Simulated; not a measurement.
A set of 12 reactions (hydrogenolysis), with CCSD(T)/CBS values in kJ/mol:

```tsv
reaction	ΔE
`[BH2][AlH][S]C` + H₂ → `C[S][AlH2]` + BH₃	-43.7
`C[CH2][Al]([OH])[SH]` + H₂ → `C[CH2][AlH][SH]` + H₂O	117.2
`[CH3][Al]([OH])[SiH2]O` + H₂ → `[CH3][Al]([OH])[SiH3]` + H₂O	45.2
`[NH2][Ga]([Br])[Br]` + H₂ → `[Br][GaH][Br]` + NH₃	24.6
`COC(C)(F)Cl` + H₂ → `CC(F)Cl` + CH₃OH	-54.7
`[CH3][SnH2][BH][SiH3]` + H₂ → `[BH2][SnH2][CH3]` + SiH₄	-25.1
`S[CH2][GaH2]` + H₂ → `[CH3][GaH2]` + H₂S	-60.9
`NBPS` + H₂ → `BN` + `PS`	-14.3
`CO[SiH](Cl)SC` + H₂ → `CO[SiH2]SC` + HCl	85.4
`BC(=C)C[SiH3]` + H₂ → `BC(=C)C` + SiH₄	-23.4
`[Cl][Ga]([Cl])[SeH]` + H₂ → H₂Se + `[Cl][GaH][Cl]`	84.3
`COC(C)(F)Cl` + H₂ → `COC(C)Cl` + H–F	-85.8
```

Isolated molecules relaxed with PBE0-D4/def2-TZVP; ΔE leaves out vibrations. CBS: MP2 limit from def2 TZ/QZ plus the TZ coupled-cluster correction, frozen cores. This one scheme is used for every species. DFT in def2-TZVPP. B3LYP here is the variant with VWN-RPA as its local correlation; programs differ in this. def2 core potentials past Kr. For Br, Ga, Se, Sn outer-core shells are correlated without core-valence functions, which leaves a few kJ/mol of doubt a bond. Scalar relativity is left out up to krypton. One conformer a species, not always the lowest. Close contacts that the SMILES don't draw, and that count in the energies: Ga···S 2.62 Å in `S[CH2][GaH2]`.

Give the mean, mean absolute and largest difference (level minus CCSD(T)/CBS, kJ/mol) for: r2SCAN-D4, ωB97X-V, ωB97M-V, PBE, r2SCAN, B3LYP, HF/def2-TZVPP, SCS-MP2/def2-TZVPP, CCSD/def2-TZVPP, CCSD(T)/def2-TZVPP, MP2/def2-QZVPP, SCS-MP2/def2-QZVPP, MP2/CBS(def2), CCSD/CBS(def2). (An estimate is asked.)

Computed: 
```tsv
level	mean	mean absolute	largest
r2SCAN-D4	4.8	5.4	17.6
ωB97X-V	-1.7	5.4	16.2
ωB97M-V	-1.3	5.0	14.2
PBE	-2.2	6.0	-13.7
r2SCAN	3.3	4.6	17.0
B3LYP	-9.7	10.6	-16.6
HF/def2-TZVPP	-21.3	21.3	-39.4
SCS-MP2/def2-TZVPP	-2.2	4.3	-12.0
CCSD/def2-TZVPP	-6.6	6.7	-13.1
CCSD(T)/def2-TZVPP	-1.8	2.9	-6.1
MP2/def2-QZVPP	3.9	5.5	8.8
SCS-MP2/def2-QZVPP	-1.5	3.7	-9.5
MP2/CBS(def2)	4.8	6.2	10.7
CCSD/CBS(def2)	-4.8	4.8	-8.5
```

The largest T1 diagnostic in the set is 0.014, for `NBPS` (customary mark 0.02).

CCSD(T)/CBS is a level of theory with its own doubt, and the functionals carry their triple-zeta basis error, so these figures describe this set and don't rank the functionals.

Wall times of runs on species here (2 to 14 atoms): PBE0-D4/def2-TZVPP single point (34 runs), 0.05 to 17 s each on 2 to 4 threads, plus one NVIDIA H100 GPU for 3 of the runs; B97M-V/def2-TZVPP single point (31 runs), 0.15 to 26 s each on 2 to 4 threads, plus one NVIDIA H100 GPU for 2 of the runs; PBE0-D4/def2-TZVP relaxation (34 runs), 0.15 s to 3.9 min each on 2 to 4 threads, plus one NVIDIA H100 GPU for 3 of the runs; PBE0-D4/def2-TZVP vibrational analysis (31 runs), 0.15 s to 8.4 min each on 2 to 4 threads, plus one NVIDIA H100 GPU for 2 of the runs. They ran on various AMD EPYC, Arm Neoverse and Intel Xeon processors (where recorded). Some hosts and some GPUs were shared with other jobs. The program was a development build.
